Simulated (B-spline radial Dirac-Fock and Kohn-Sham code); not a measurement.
## X-ray scattering factor of Ho⁵²⁺

System: holmium as Ho⁵²⁺, configuration [Ne] 3s2 3p3.

Model: relativistic Hartree-Fock (Dirac-Fock) wave functions, averaged over the configuration. Program: a radial B-spline solver. f₀ is the Fourier transform of the spherical electron density, S the Waller-Hartree incoherent function, and s = sin θ/λ.

```tsv
s (Å⁻¹)	f₀	S
0	15.000	0.000
0.05	14.994	0.007
0.06	14.992	0.010
0.07	14.989	0.014
0.09	14.982	0.023
0.11	14.973	0.034
0.14	14.956	0.056
0.17	14.934	0.082
0.21	14.900	0.124
0.26	14.848	0.190
0.33	14.756	0.303
0.4	14.644	0.440
0.5	14.450	0.674
0.62	14.170	1.008
0.77	13.754	1.488
0.95	13.178	2.128
1.18	12.359	2.991
1.46	11.305	4.023
1.81	10.016	5.181
2.25	8.593	6.374
2.79	7.246	7.513
3.45	6.095	8.627
4.28	5.046	9.797
```

f₀ starts at the number of electrons, 15, and has fallen to half at s ≈ 2.69 Å⁻¹. The sum of ⟨r²⟩ over the electrons is 0.3088 bohr².

Values without a named source are computed, but for edge energies of neutral atoms, which are taken from tables.
